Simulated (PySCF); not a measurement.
## Radial density of No⁵⁷⁺ (nobelium, charge +57)

UHF, [Kr] 4d9, 2D determinant. Computed with PySCF 2.14 in an even-tempered Gaussian basis (17 s from 8.3 bohr⁻², ratio 2.5; 11 p from 11 bohr⁻², ratio 2.5; 8 d from 11 bohr⁻², ratio 2.5; 4 f from 52 bohr⁻², ratio 2.7; 3 g from 78 bohr⁻², ratio 2.7), with no relativity, point nucleus.

| r (bohr) | 4πr²ρ (e/bohr) | 4πr²(ρα − ρβ) |
| --- | --- | --- |
| 0.000291 | 0.7734 | 0.0000 |
| 0.000490 | 2.101 | 0.0000 |
| 0.000825 | 5.553 | 0.0000 |
| 0.00139 | 14.01 | 0.0000 |
| 0.00233 | 32.69 | 0.0000 |
| 0.00392 | 66.96 | 0.0000 |
| 0.00660 | 110.8 | 0.0000 |
| 0.0111 | 133.2 | 0.0017 |
| 0.0187 | 124.4 | 0.0234 |
| 0.0314 | 162.9 | 0.2245 |
| 0.0528 | 188.6 | 1.1801 |
| 0.0889 | 172.3 | 1.8691 |
| 0.149 | 128.7 | 0.0144 |
| 0.251 | 89.14 | 4.7501 |
| 0.423 | 22.61 | 1.1213 |
| 0.711 | 0.1464 | 0.0082 |

A non-relativistic calculation at this Z misses sizeable relativistic shifts. Spin-orbit coupling, absent here, splits the open shell strongly.
